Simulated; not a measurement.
Values are calculated unless marked as measured or tabulated.
Dynamic dipole polarisability and lines of the thallium ion Tl2+, [Xe] 4f14 5d10 6s1. Level of theory: scalar-relativistic Kohn-Sham, LDA (Slater exchange, Perdew-Wang correlation), spin-polarised, spherical densities, finite nucleus; open shells are filled with parallel spins first (spin-orbit coupling, left out, can overturn this in heavy ions); Fermi nuclear charge, rms radius of each element as measured or else 0.836 A^(1/3) + 0.57 fm (a radial shooting solver on a logarithmic mesh with Libxc functionals). Time-dependent linear response with the Hartree and adiabatic LDA kernel, continuum included through the Sternheimer equations, no spin-orbit coupling, so fine structure and intercombination lines are absent. Lines are the poles of the dipole polarisability below minus the highest occupied eigenvalue, found on a grid refined at the orbital gaps; the lowest seven at most are given, and weak or close lines can be missed. The first line takes the name of the lowest orbital gap if no other gap lies below it; otherwise a line is named after a gap within 0.6 % of it, if that gap stands alone.

photon energy (eV),alpha (bohr^3)
0,11.73
0.430,11.75
3.007,12.35
5.584,14.48
8.161,23.56
10.739,-20.89
13.316,3.401
15.893,12.01
18.471,-47.06
21.048,-2.116

Lines (eV, oscillator strength): 9.891 (125.4 nm, 6s-6p), f = 0.685; 18.069 (68.62 nm, unassigned), f = 0.998. Higher lines, where found, are left out when the end of the mesh affects them. Those listed give 63 % of the static polarisability (sum of f/w^2). Orbital energy gaps for comparison: 6s-6p 9.519 eV; 5d-6p 16.913 eV; 5d-6p down 17.351 eV; 6s-7p 20.004 eV; 6s-8p 22.819 eV. At laser wavelengths: 1550 nm 11.77, 1064 nm 11.82, 780 nm 11.90, 532 nm 12.09, 355 nm 12.59, 266 nm 13.43, 193 nm 15.95 bohr^3.

Time and hardware: the run behind this needed 12 s of wall time on one thread (processor not recorded).
